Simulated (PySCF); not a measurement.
## Finite-field polarisability of Cl²⁺ (chlorine, charge +2)

[Ne] 3s2 3p3, high-spin 4S determinant. Calculation: PySCF 2.14, in aug-cc-pV(Q+d)Z (7s6p5d3f2g, 89 functions); the non-relativistic Hamiltonian (point nucleus). Frozen: [Ne]. Energy changes in a uniform field (μhartree):

```tsv
axis	F (au)	HF	MP2	CCSD	CCSD(T)
x	0.0058	-100.592	-97.147	-96.987	-96.872
x	0.0116	-402.399	-388.627	-387.989	-387.532
```

(1) Derive α along x at CCSD(T) from the two fields.

(2) And the mean polarisability at each level?

Answers

(1) With ΔE = −αF²/2 − γF⁴/24, α = −(16 ΔE(F) − ΔE(2F))/(6F²) = 5.759 bohr³.

(2) HF 5.980, MP2 5.775, CCSD 5.766, CCSD(T) 5.759 bohr³.
